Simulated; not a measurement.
Co XXVII, configuration 1s1.

Calculated with a radial shooting solver on a logarithmic mesh with Libxc functionals: non-relativistic Kohn-Sham, exchange-only PBE, spin-polarised, spherical densities, point nucleus; open shells are filled with parallel spins first.

Energy parts (hartree):
total: -364.32368
kinetic: 364.32368
electron-nucleus: -728.82289
Hartree: 8.43113
exchange: -8.25560

Orbitals (lengths in bohr, moments of r in powers of bohr; r(max) is where P^2 peaks):
orbital	occ.	eigenvalue (hartree)	r(max)	<r^4>	<r>
1s up	1	-358.1575	0.03701	0.00004270	0.05562

The highest occupied level is 1s up at -9746.0 eV. Summed over all electrons, <r^2> = 0.004127 bohr^2, which gives a Langevin (diamagnetic) susceptibility term of -0.00327 x 10^-6 cm^3/mol. The electron density at the nucleus is 6275 e/bohr^3. Spin moment in Bohr magnetons: 1.

Time and hardware: the run behind this took 0.07 s (wall time) on one thread (processor not recorded).
